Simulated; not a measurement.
Results of a calculation; reference values are marked as such.
Initial-state core-level shifts of neutral polonium when its valence configuration changes from [Hg] 6p4. Code: a radial shooting solver on a logarithmic mesh with Libxc functionals. Model: scalar-relativistic Kohn-Sham, PBE, spin-unpolarised, spherical densities, finite nucleus; Fermi nuclear charge, rms radius 5.5628 fm. Shifts are changes of the shell-averaged eigenvalues in eV (positive: less bound); the change of the density at the nucleus, which sets a Mossbauer isomer shift, is in e/bohr^3, on a base of 3.488e+06.

[Xe] 4f14 5d10 6s1 6p5: 1s -1.749; 2s -1.717; 2p -1.713; 3p -1.731; density at nucleus -376.3
[Xe] 4f13.5 5d10 6s2 6p4.5: 1s -10.907; 2s -11.735; 2p -11.640; 3p -12.838; density at nucleus +177.8
[Xe] 4f14 5d9 6s2 6p5: 1s -6.448; 2s -6.684; 2p -6.679; 3p -6.541; density at nucleus +102.8
[Xe] 4f14 5d8 6s2 6p6: 1s -12.986; 2s -13.484; 2p -13.473; 3p -13.172; density at nucleus +207.9
[Xe] 4f14 5d10 6s1.5 6p4.5: 1s -0.884; 2s -0.868; 2p -0.866; 3p -0.875; density at nucleus -185.3
[Xe] 4f13 5d9 6s2 6p6: 1s -28.686; 2s -30.633; 2p -30.434; 3p -32.677; density at nucleus +466.6
[Xe] 4f13.5 5d9 6s1.5 6p6: 1s -18.305; 2s -19.371; 2p -19.268; 3p -20.322; density at nucleus +69.3
[Xe] 4f14 5d9 6s1.5 6p5.5: 1s -7.296; 2s -7.518; 2p -7.510; 3p -7.381; density at nucleus -100.1
[Xe] 4f14 5d9.5 6s2 6p4.5: 1s -3.213; 2s -3.328; 2p -3.325; 3p -3.260; density at nucleus +51.1

Run times: 10 timed runs behind this took 0.16 to 0.25 s of wall time each (median 0.17 s), on one thread of Intel Xeon Platinum 8375C. The hosts were shared, so the times are rough.
